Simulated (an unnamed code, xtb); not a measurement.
One start, two levels: C4H5O2 (charge +1), drawn as [CH2+][C@@H]1COC1=O.

```xyz
11

C     -1.2838    -0.3178     0.3442
C      0.6608    -0.8552     0.5255
O     -0.5714    -1.5547     0.5925
C      0.0152     0.4050     0.2760
O     -2.4951     0.0070     0.2366
C      0.2748     0.9646    -1.0915
H      1.2908    -1.2401    -0.3087
H      1.1840    -0.8827     1.5071
H      0.1387     1.1442     1.0973
H      0.6942     1.9594    -1.1968
H      0.0916     0.3703    -1.9822
```
Charge +1, spin multiplicity 1.

With GFN2-xTB in xtb the first stationary point (minimum) lies 65.8 kcal/mol below the start; it rearranges (lost C1–C4); point group C1.

Question: What does B3LYP (VWN5)-D3(BJ)/def2-TZVP, restricted as run in the unnamed code give from the same start?

Answer: A different structure: the first stationary point (minimum of the loosely bound pieces) lies 78.5 kcal/mol below the start; it ends as a complex of C3H5 + CO2 (closest contact C2···O3 2.6 Å, total charge +1), SMILES C=C[CH2+].O=C=O; point group C1.
Bond lengths (Å): C1–O3 1.170, C1–O5 1.150, C2–C4 1.382, C2–H7 1.084, C2–H8 1.084, C4–C6 1.371, C4–H9 1.083, C6–H10 1.085, C6–H11 1.085; angles (°): O3–C1–O5 179.8, C4–C2–H7 121.0, C4–C2–H8 121.7, H7–C2–H8 117.2, C2–C4–C6 118.6, C2–C4–H9 120.5, C6–C4–H9 120.9, C4–C6–H10 121.7, C4–C6–H11 121.1, H10–C6–H11 117.3; closest contact between the pieces: C2···O3 2.57. B3LYP (VWN5)-D3(BJ): Which piece holds the charge is not read from the run.
B3LYP (VWN5)-D3(BJ): Distances between the pieces and their soft modes are only loosely converged. Bonds are judged by distance (1.2 times the sum of covalent radii, 1.32 for bridging hydrogen, 1.5 where pieces are held stiffly; atoms across a flat four-ring of two O, N, S or halogen bridges, and doubly bridged s-block atoms, are not joined).
